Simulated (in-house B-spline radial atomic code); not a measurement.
A run on Cu (an excited or competing configuration) that did not converge. Method: non-relativistic wB97X, spin-polarised, spherical fractional occupations, exact exchange averaged over the configuration, point nucleus; computed with a B-spline radial code for spherical atoms.

Command:
```bash
python run_scf.py task.json out
```
Settings:
```
Z                29
configuration    [Ne] 3s2 3p5 3d10 4s1 5f1
hamiltonian      nr
method           wb97x
spin_polarised   True
exact_exchange   averaged over the configuration
```

First and last ten iterations of the last attempt (damped for 15 steps, keeping 80 % of the old Fock matrix, then DIIS):
```
 iter        energy (Eh)    residual
    1       -1636.533858    3.87e-01
    2       -1636.393705    2.11e-01
    3       -1637.284730    1.12e-01
    4       -1637.572727    5.74e-02
    5       -1637.654655    3.58e-02
    6       -1637.675964    2.49e-02
    7       -1637.681945    1.78e-02
    8       -1637.683893    1.31e-02
    9       -1637.684216    9.71e-03
   10       -1637.684645    7.30e-03
  111       -1637.684890    9.18e-04
  112       -1637.684986    9.44e-04
  113       -1637.684744    8.70e-04
  114       -1637.684935    2.88e-04
  115       -1637.684726    9.42e-04
  116       -1637.684661    1.09e-03
  117       -1637.684754    1.12e-03
  118       -1637.684686    9.42e-04
  119       -1637.684154    1.47e-03
  120       -1637.684078    1.27e-03
 not converged after 120 iterations
```

The smallest residual met was 2.9e-04; the threshold is about 3e-07. No energy from this run should be used. Time taken, with all properties: 23 s on 1 thread of Arm Neoverse N1 (shared host).
